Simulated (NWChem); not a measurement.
C4H4O2; SMILES C=C=C1OCO1

```xyz
10

C      0.0000     0.0000     2.6515
C      0.0000     0.0000     1.3427
C      0.0000     0.0000     0.0405
O      0.0000     1.0292    -0.8945
C      0.0000     0.0000    -1.8926
O      0.0000    -1.0292    -0.8945
H      0.9236     0.0000     3.2341
H     -0.9236     0.0000     3.2341
H     -0.9092     0.0000    -2.5044
H      0.9092     0.0000    -2.5044
```
Atoms are numbered in this order, from 1.

Program: NWChem. Medium grid unless said otherwise, to which SCAN and Minnesota functionals are sensitive. Geometry: optimised at B3LYP/6-31G* (spherical d).

### Question
What does the run give for M06-2X/def2-TZVP? Quantities: highest occupied level (eV); orbital gap (eV); dipole (D).

### Answer
```
Quantity                     Result
---------------------------  ------
highest occupied level (eV)   -7.56
orbital gap (eV)               7.44
dipole (D)                     0.76
```
